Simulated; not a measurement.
Reactions of `BSC`.

Gas-phase electronic energies from the program, PBE0-D4/def2-TZVP geometries. CBS: MP2 limit from def2 TZ/QZ plus the TZ coupled-cluster correction, frozen cores. This one scheme is used for every species. Functionals use def2-TZVPP. For Ge outer-core shells are correlated without core-valence functions, which leaves a few kJ/mol of doubt a bond. Scalar relativity is left out up to krypton. Each species was taken in one conformer, which may not be the lowest.

```csv
reaction,CCSD(T)/CBS(def2) (kJ/mol)
`BSC` + `CBS` → `BCBS` + CH₃SH,92
`BSC` + `F[SiH](Cl)O[SiH3]` → `B[Si](F)(Cl)O[SiH3]` + CH₃SH,133
`BSC` + `CO/C=C/O` → `CSBO` + `C=COC`,-206
`BSC` + `[AlH2][SiH2][GeH3]` → `CS[BH][GeH3]` + `[AlH2][SiH3]`,25
`BSC` + ethylmethylamine → `BN(C)CC` + CH₃SH,-49
`BSC` + `[OH][AlH][CH2]F` → `C[O][AlH][CH2]F` + `BS`,57
`BSC` + `[NH2][Al]([F])[SH]` → `C[S][Al]([NH2])[F]` + `BS`,?
`BSC` + `O[SiH](O)S[SiH](O)Cl` → `CSBCl` + `O[SiH2]S[SiH](O)O`,?
`BSC` + `C=[C]([AlH2])BO` → `B[C](=C)[AlH2]` + `CSBO`,?
`BSC` + `N=CCS` → `CSBS` + `CC=N`,-124
```

(1) Fill in the missing values. (An estimate is asked.)

Largest T1 diagnostic: 0.015, for `BS`.

Results:

(1) Computed: `BSC` + `[NH2][Al]([F])[SH]` → `C[S][Al]([NH2])[F]` + `BS`: +16.7 kJ/mol; `BSC` + `O[SiH](O)S[SiH](O)Cl` → `CSBCl` + `O[SiH2]S[SiH](O)O`: +25.0 kJ/mol; `BSC` + `C=[C]([AlH2])BO` → `B[C](=C)[AlH2]` + `CSBO`: +30.8 kJ/mol.

Wall times of runs on species here (5 to 15 atoms): PBE0-D4/def2-TZVPP single point (27 runs), 0.35 to 13 s each on 2 to 4 threads, plus one NVIDIA H100 GPU for 2 of the runs; PBE0-D4/def2-TZVP vibrational analysis (20 runs), 7.5 s to 17 min each on 2 to 4 threads. They ran on various AMD EPYC, Arm Neoverse and Intel Xeon processors (where recorded). Some hosts and some GPUs were shared with other jobs. The program was a development build.
